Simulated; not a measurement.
Consider the redistribution: `[OH][Hf]([Cl])([Cl])[I]` + `C[SiH](O)[SiH3]` → `[OH][Hf]([OH])([Cl])[Cl]` + `C[SiH]([SiH3])I`.

Computed with an electronic-structure code on PBE0-D4/def2-TZVP structures; ΔE is electronic, products minus reactants. CBS: MP2 limit from def2 TZ/QZ plus the TZ coupled-cluster correction, frozen cores. Elements past krypton have def2 core potentials. For Hf, I outer-core shells are correlated without core-valence functions, which leaves a few kJ/mol of doubt a bond. One conformer a species, not always the lowest.

| level | ΔE (kJ/mol) |
| --- | --- |
| SCS-MP2/def2-TZVPP | 9.1 |
| CCSD/CBS(def2) | 2.0 |

Q: What does CCSD(T)/CBS give? (An estimate is asked.)

A: The calculation gave: +2.9 kJ/mol. The listed levels differ from it by 6.2, -0.9 kJ/mol.

Largest T1 diagnostic among the species: 0.014.

From PBE to PBE0 (25 % exact exchange), in def2-TZVPP and without D4, ΔE moves by +3.3 kJ/mol. In def2-TZVPP, CCSD(T) changes the Hartree–Fock value by −5.0 kJ/mol (the triples alone add +1.0 kJ/mol) and MP2 changes it by −4.0 kJ/mol.

CCSD(T)/CBS has its own doubt, a few kJ/mol and more with outer-core shells, so smaller differences from it don't rank the levels.

Wall times of runs on species here (6 to 12 atoms): PBE0-D4/def2-TZVPP single point (4 runs), 3.1 to 4.5 s each; CCSD(T)/def2-TZVPP single point (4 runs), 2.1 to 3.4 min each. They ran on 4 threads of Arm Neoverse V1 or Arm Neoverse V2 (where recorded). Some hosts were shared, so the times are rough. The program was a development build.
